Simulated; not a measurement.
Reaction (formal exchange of groups at a C–C bond): `CC(C)CC(C)(C)C` + SiH₄ → `CC(C)(C)C[SiH3]` + propane

Computed with an electronic-structure code on PBE0-D4/def2-TZVP structures; ΔE is electronic, products minus reactants. CCSD(T)/CBS is the MP2 limit (def2-TZVPP, def2-QZVPP) plus CCSD(T) − MP2 in def2-TZVPP, frozen cores. This one scheme is used for every species. Each species was taken in one conformer, which may not be the lowest.

`CC(C)CC(C)(C)C`:

Cartesian coordinates in Å:
```
C 1.873 1.159 0.280
C 1.065 0.589 -0.879
C 1.168 1.518 -2.083
C -0.413 0.345 -0.571
C -0.825 -0.675 0.508
C -0.724 -0.096 1.919
C -2.291 -1.030 0.259
C 0.011 -1.948 0.411
H 1.993 0.446 1.095
H 1.397 2.057 0.686
H 2.875 1.439 -0.056
H 1.515 -0.369 -1.164
H 0.631 1.116 -2.946
H 0.741 2.499 -1.854
H 2.210 1.671 -2.377
H -0.884 1.308 -0.329
H -0.876 0.021 -1.511
H -1.321 0.816 2.007
H -1.106 -0.814 2.651
H 0.300 0.148 2.202
H -2.919 -0.134 0.277
H -2.664 -1.716 1.024
H -2.420 -1.509 -0.716
H -0.360 -2.702 1.111
H -0.036 -2.375 -0.595
H 1.061 -1.765 0.649
```

SiH₄:

```xyz
5

Si    0.000    0.000    0.000
H     1.019    0.235   -1.053
H     0.664   -0.060    1.326
H    -0.697   -1.284   -0.263
H    -0.987    1.109   -0.010
```

`CC(C)(C)C[SiH3]`:

Cartesian coordinates in Å:
```
C -0.037 -1.353 -1.470
C -0.218 -0.253 -0.425
C -0.385 1.086 -1.138
C -1.469 -0.552 0.397
C 1.026 -0.231 0.479
Si 1.124 1.018 1.882
H 0.850 -1.169 -2.082
H -0.902 -1.406 -2.138
H 0.081 -2.330 -0.994
H -0.560 1.901 -0.432
H -1.235 1.052 -1.825
H 0.507 1.335 -1.721
H -1.667 0.231 1.133
H -1.370 -1.499 0.935
H -2.347 -0.627 -0.252
H 1.918 -0.072 -0.141
H 1.158 -1.220 0.934
H 0.031 0.840 2.876
H 2.420 0.825 2.589
H 1.075 2.423 1.394
```

`CCC`:

```xyz
11

C     1.062    0.295   -0.660
C     0.039   -0.613    0.000
C    -1.091    0.159    0.661
H     1.517    0.970    0.070
H     0.598    0.914   -1.433
H     1.866   -0.277   -1.130
H    -0.376   -1.299   -0.746
H     0.536   -1.243    0.745
H    -1.817   -0.509    1.130
H    -1.626    0.773   -0.069
H    -0.707    0.830    1.434
```

```json
{"species": "`CC(C)CC(C)(C)C`", "CCSD(T)/CBS(def2) energy (Eh)": "-315.28817"}
{"species": "SiH₄", "CCSD(T)/CBS(def2) energy (Eh)": "-291.46306"}
{"species": "`CC(C)(C)C[SiH3]`", "CCSD(T)/CBS(def2) energy (Eh)": "-487.78384"}
{"species": "`CCC`", "CCSD(T)/CBS(def2) energy (Eh)": "-118.98051"}
```

**Question.** Work out ΔE.

**Answer.** ΔE = (-487.78384) + (-118.98051) − (-315.28817) − (-291.46306) = -0.01312 Eh = -34.4 kJ/mol.

Largest T1 diagnostic among the species: 0.011.

Leaving LDA and LC-ωPBE aside and taking each functional with its dispersion term where it has one, the values, not all of them listed here, spread over 5.9 kJ/mol, from B2PLYP to ωB97X-V. LDA lies +14.4 kJ/mol from PBE without D4. In def2-TZVPP, CCSD(T) changes the Hartree–Fock value by +13.5 kJ/mol (the triples alone add +2.1 kJ/mol) and MP2 changes it by +13.1 kJ/mol.

Wall times of runs on species here (5 to 26 atoms): PBE0-D4/def2-TZVPP single point (4 runs), 0.45 to 4.3 s each on 2 to 6 threads, plus one NVIDIA H100 GPU for 2 of the runs; LC-wPBE/def2-TZVPP single point, 4.9 s on one NVIDIA H100 GPU, with 2 threads; PBE0-D4/def2-TZVP relaxation (4 runs), 2 to 15 s each on 2 to 6 threads, plus one NVIDIA H100 GPU for 2 of the runs; CCSD(T)/def2-QZVPP single point, 12 s on 2 threads; CCSD(T)/def2-TZVPP single point (4 runs), 1 to 55 s each on 2 to 6 threads, plus one NVIDIA H100 GPU for 2 of the runs; PBE0-D4/def2-TZVP vibrational analysis (2 runs), 9 s to 1.7 min each on 2 threads. The processor was AMD EPYC 7R13 (where recorded). Some hosts and some GPUs were shared with other jobs. The program was a development build.
